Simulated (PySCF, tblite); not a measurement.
Isomers of C5H7NO3Si. Method: GFN2-xTB as coded in tblite; computed harmonic values from a numerical Hessian at the method's own geometry, unscaled. The method is semi-empirical: single wavenumbers can be off by several per cent or more. Modes of hydrogen on silicon can be 10 to 20 % off. One conformer each.

Electronic energies: PBE0/pcSseg-1 single points on the GFN2-xTB geometries (PySCF, gas phase).

| SMILES | electronic energy, lowest = 0 (kJ/mol) |
| --- | --- |
| O=CO[Si@@H](O)n1cccc1 | 0.0 |
| C/C=C(/C#N)O[SiH2]OC=O | 209.5 |
| C#CC(=O)O[Si@@H](C)NC=O | 223.3 |

Question: How do GFN2-xTB zero-point energies change the relative energies?

Answer: 
```csv
SMILES,ZPE (kJ/mol),of it from modes above 1550 cm⁻¹,electronic (kJ/mol),"with ZPE, lowest = 0 (kJ/mol)",lowest mode (cm⁻¹),rings
O=CO[Si@@H](O)n1cccc1,306.4,148.2,0.0,0.0,28,1
C/C=C(/C#N)O[SiH2]OC=O,294.0,152.9,209.5,197.1,15,0
C#CC(=O)O[Si@@H](C)NC=O,295.0,160.0,223.3,211.9,22,0
```

The zero-point energies span 12.4 kJ/mol, from `C/C=C(/C#N)O[SiH2]OC=O` to `O=CO[Si@@H](O)n1cccc1`. The order is unchanged.

Question: And how do the electronic energies of GFN2-xTB itself compare?

Answer: `O=CO[Si@@H](O)n1cccc1` 0.0; `C/C=C(/C#N)O[SiH2]OC=O` 197.0; `C#CC(=O)O[Si@@H](C)NC=O` 301.0 kJ/mol, lowest = 0. Against the energies above, taken from the same isomer `O=CO[Si@@H](O)n1cccc1`, the largest difference is 77.7 kJ/mol.

Wall time of the runs with 17 atoms in the input: PBE0/pcSseg-1 NMR shielding in PySCF (3 runs), 71 to 94 s each. They ran on one thread of Arm Neoverse N1 or Arm Neoverse V1. The hosts were shared with other jobs, which can slow a run.
